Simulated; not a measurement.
Consider the redistribution: `CCB(O)OC` + `N[Si]Br` → `COB(O)Br` + `CC[Si]N`.

Program: an electronic-structure code. Geometries: PBE0-D4/def2-TZVP. ΔE: electronic, gas phase. CCSD(T)/CBS is the MP2 limit (def2-TZVPP, def2-QZVPP) plus CCSD(T) − MP2 in def2-TZVPP, frozen cores. For Br outer-core shells are correlated without core-valence functions, which leaves a few kJ/mol of doubt a bond. Scalar relativity is left out up to krypton. One conformer a species, not always the lowest.

```tsv
species	MP2/def2-TZVPP energy (Eh)
`CCB(O)OC`	-294.58716
`N[Si]Br`	-2917.64358
`COB(O)Br`	-2788.27757
`CC[Si]N`	-423.92688
```

(1) Work out ΔE.

Largest T1 diagnostic among the species: 0.013.

Answers

(1) ΔE = (-2788.27757) + (-423.92688) − (-294.58716) − (-2917.64358) = 0.02629 Eh = +16.5 kcal/mol. CCSD(T)/CBS gives +17.4 kcal/mol.

In def2-TZVPP, CCSD(T) changes the Hartree–Fock value by −3.3 kcal/mol (the triples alone add −0.5 kcal/mol) and MP2 changes it by −3.6 kcal/mol. The D4 term adds −0.8 kcal/mol with B3LYP and −0.4 kcal/mol with PBE0; it sums over pairs of atoms, weighted by their polarisabilities, and B3LYP, whose exchange is more repulsive, gets the larger term.

B3LYP here is the variant with VWN-RPA as its local correlation; programs differ in this.

Wall-clock times of runs on species here: PBE0-D4/def2-TZVP vibrational analysis (3 runs), 29 s to 4.2 min each. They ran on 2 to 4 threads of Arm Neoverse V1 (where recorded). Some shared hosts; development build.
